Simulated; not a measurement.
Sb+, configuration [Kr] 4d9 5s2 5p3 (not the ground configuration).

Method: scalar-relativistic Kohn-Sham, SCAN, spin-unpolarised, spherical densities, finite nucleus; meta-GGA in the generalised Kohn-Sham scheme; Fermi nuclear charge, rms radius 4.6802 fm; computed with a radial shooting solver on a logarithmic mesh with Libxc functionals.

Energy parts (eV):
| part | energy |
|---|---|
| total | -176358.145 |
| kinetic | 184454.878 |
| electron-nucleus | -425722.774 |
| Hartree | 69546.969 |
| exchange-correlation | -4637.218 |

Orbitals (lengths in bohr, moments of r in powers of bohr; r(max) is where P^2 peaks):
1s: occ. 2; eigenvalue (eV) -30376.79; <r^4> 3.130e-06; r(max) 0.01835; <1/r> 54.32
2s: occ. 2; eigenvalue (eV) -4654.685; <r^4> 0.0005396; r(max) 0.1036; <1/r> 12.43
2p: occ. 6; eigenvalue (eV) -4176.810; <r^4> 0.0003896; r(max) 0.08308; <1/r> 11.92
3s: occ. 2; eigenvalue (eV) -933.5547; <r^4> 0.02356; r(max) 0.2994; <1/r> 4.438
3p: occ. 6; eigenvalue (eV) -776.4391; <r^4> 0.02496; r(max) 0.2931; <1/r> 4.216
3d: occ. 10; eigenvalue (eV) -537.6920; <r^4> 0.02251; r(max) 0.2446; <1/r> 3.977
4s: occ. 2; eigenvalue (eV) -169.0595; <r^4> 0.7256; r(max) 0.7224; <1/r> 1.759
4p: occ. 6; eigenvalue (eV) -120.4125; <r^4> 1.020; r(max) 0.7606; <1/r> 1.609
4d: occ. 9; eigenvalue (eV) -49.2220; <r^4> 2.466; r(max) 0.8381; <1/r> 1.322
5s: occ. 2; eigenvalue (eV) -23.4465; <r^4> 36.72; r(max) 1.813; <1/r> 0.6213
5p: occ. 3; eigenvalue (eV) -13.6754; <r^4> 80.90; r(max) 2.168; <1/r> 0.5099

The highest occupied level is 5p at -13.675 eV. The electron density at the nucleus is 2.15e+05 e/bohr^3 (large components only).

Run time: the calculation behind this took 0.18 s on one thread (processor not recorded).
